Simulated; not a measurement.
Results of a calculation; reference values are marked as such.
Question: Coulomb parameter of the 5d shell of neutral tungsten in the model configuration [Xe] 4f14 5d4.5 6s1.5, as a second difference U = [E(n + 0.25) + E(n - 0.25) - 2 E(n)] / (0.25)^2 with all orbitals relaxed. "Bare": the charge of the atom changes with n. "Screened": the 6s shell takes up the change at fixed total charge, which measures U(5d,5d) + U(6s,6s) - 2 U(5d,6s). Level of theory: Dirac Kohn-Sham, PBE, spin-unpolarised, spherical densities, finite nucleus; open shells are shared between the two j in proportion to 2j + 1; Fermi nuclear charge, rms radius 5.3658 fm (a radial shooting solver on a logarithmic mesh with Libxc functionals). Estimate both.

Answer: U(bare) = 7.619 eV, U(screened by 6s) = 0.592 eV. The step up makes a negative ion, whose loosely bound charge lowers the bare value.

Run times: 5 timed runs behind this took 0.12 to 0.13 s of wall time each (median 0.12 s), on one thread (processor not recorded).
